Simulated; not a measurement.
Counterpoise correction, worked out

The pair of CO2 (SMILES O=C=O, atoms 1–3) and SiH4 (SMILES [SiH4], atoms 4–8), both closed shells, in one local arrangement (a lower one may exist), relaxed at PBE0-D4/def2-TZVP:

```tsv
atom	x (Å)	y (Å)	z (Å)
O1	1.0847	-0.2220	-2.8341
C2	0.0249	-0.1081	-2.3861
O3	-1.0364	0.0054	-1.9388
Si4	-0.0196	0.0651	1.4330
H5	-1.0742	1.1063	1.3676
H6	1.0265	0.3550	0.4172
H7	-0.6098	-1.2692	1.1607
H8	0.6040	0.0675	2.7804
```

Program: an electronic-structure code. Basis: def2-TZVPPD. Cores are frozen in the correlated methods.

CCSD(T) total energies in eV:

| system | geometry | basis functions | energy |
| --- | --- | --- | --- |
| pair | pair | all | -13055.34895 |
| CO2 | as in the pair | all (partner as ghosts) | -5124.92255 |
| SiH4 | as in the pair | all (partner as ghosts) | -7930.38994 |
| CO2 | as in the pair | its own | -5124.91553 |
| SiH4 | as in the pair | its own | -7930.38504 |
| CO2 | free (PBE0-D4 minimum) | its own | -5124.91568 |
| SiH4 | free (PBE0-D4 minimum) | its own | -7930.38548 |

Task: Work out the interaction energy with and without the counterpoise correction, the superposition error, and the binding energy from the relaxed fragments.

Result: Without correction: -13055.34895 − (-5124.91553) − (-7930.38504) = -0.04838 eV.
With correction (each fragment in the whole basis): -13055.34895 − (-5124.92255) − (-7930.38994) = -0.03646 eV = -0.84 kcal/mol.
The superposition error is the difference, 0.01192 eV, 25 % of the uncorrected value: each fragment borrows its partner's functions.
Deformation from the free shapes: 0.00015 eV for CO2 and 0.00044 eV for SiH4.
Binding energy from relaxed fragments: -0.03646 + 0.00015 + 0.00044 = -0.03587 eV = -0.83 kcal/mol (electronic, without zero-point energy; negative means bound). For comparison, the corrected interaction energy by CCSD(T) at an estimated basis limit (MP2 extrapolated from triple and quadruple zeta, plus CCSD(T) − MP2 in triple zeta) is -0.044 eV; triple zeta with the correction binds less.

T1 diagnostic: at most 0.019.

For scale, one of the runs: CCSD(T)/def2-TZVPPD, 233 basis functions, launched by `dft run in.yaml --threads 4 --pin off --events-out ev --progress --plain --max-ram 9574MiB`. Time: 79 s of wall clock on 4 CPU threads of an Arm Neoverse V1; the host was shared. Peak host memory: 4.1 GiB.
